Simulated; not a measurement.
**Interaction energy ladder**

The pair of Cl⁻ (SMILES [Cl-], atom 1) and CHF3 (SMILES FC(F)F, atoms 2–6), both closed shells, in one local arrangement (a lower one may exist), relaxed at PBE0-D4/def2-TZVPD:

```tsv
atom	x (Å)	y (Å)	z (Å)
Cl1	-0.0273	0.1672	-2.8273
F2	1.2309	-0.3100	0.9618
C3	0.0047	-0.0286	0.4834
F4	-0.8200	-0.9888	0.9414
F5	-0.3823	1.1234	1.0623
H6	-0.0060	0.0369	-0.6216
```

Computed with an electronic-structure code (basis: def2-TZVPPD, with def2-QZVPPD for the basis limit); correlated methods freeze the cores. B3LYP uses VWN-RPA correlation. Extrapolation: Hartree–Fock as exp(−7.88 √X), correlation as X^−2.97. Interaction energies count from these two fragments, frozen as in the pair, with the counterpoise correction; negative means bound.

Question: What is the interaction energy by CCSD(T) at an estimated basis limit (MP2 extrapolated from triple and quadruple zeta, plus CCSD(T) − MP2 in triple zeta)? (Judge from chemistry; the value comes from the calculation.)

Answer: Computed: -16.55 kcal/mol. Hartree–Fock alone gives -14.39 kcal/mol at the basis limit. It counts from the two fragments frozen as in the pair.

The same quantity by other methods in triple zeta, and each one's difference from that estimate:
```json
{"method": "PBE-D4", "E_int (kcal/mol)": "-16.38", "difference": "0.17"}
{"method": "revPBE-D4", "E_int (kcal/mol)": "-15.73", "difference": "0.82"}
{"method": "BLYP-D4", "E_int (kcal/mol)": "-15.76", "difference": "0.79"}
{"method": "r2SCAN-D4", "E_int (kcal/mol)": "-16.07", "difference": "0.49"}
{"method": "B97M-V", "E_int (kcal/mol)": "-15.49", "difference": "1.06"}
{"method": "PBE0-D4", "E_int (kcal/mol)": "-16.91", "difference": "-0.35"}
{"method": "B3LYP-D4", "E_int (kcal/mol)": "-16.56", "difference": "0.00"}
{"method": "HSE06-D4", "E_int (kcal/mol)": "-16.88", "difference": "-0.33"}
{"method": "wB97X-V", "E_int (kcal/mol)": "-16.26", "difference": "0.29"}
{"method": "wB97M-V", "E_int (kcal/mol)": "-16.20", "difference": "0.35"}
{"method": "B2PLYP", "E_int (kcal/mol)": "-15.57", "difference": "0.98"}
{"method": "HF", "E_int (kcal/mol)": "-14.34", "difference": "2.22"}
{"method": "MP2", "E_int (kcal/mol)": "-15.74", "difference": "0.81"}
{"method": "CCSD", "E_int (kcal/mol)": "-15.50", "difference": "1.05"}
{"method": "CCSD(T)", "E_int (kcal/mol)": "-15.67", "difference": "0.89"}
```
Differences are method less estimate.

Question: Which atoms make the shortest contact between the fragments?

Answer: Cl1 and H6, 2.21 Å apart.

Energy to bend the free fragments (PBE0-D4 minima) into their shapes in the pair, CCSD(T)/def2-TZVPPD: CHF3 0.80 kcal/mol. This must be added to the interaction energy to get the binding energy from relaxed fragments.

Basis-set superposition shift (counterpoise-corrected less uncorrected): CCSD(T) 1.14; MP2 1.06; HF 0.08; PBE0-D4 0.12; wB97M-V 0.11 kcal/mol.

T1 diagnostic: at most 0.013.

For scale, one of the runs: CCSD(T)/def2-TZVPPD, 225 basis functions, launched by `dft run in.yaml --threads 4 --pin off --events-out ev --progress --plain --max-ram 9574MiB`. The run took 120 s on 4 CPU threads of an Arm Neoverse V1 (shared host), with 4 GiB of host memory at its peak.
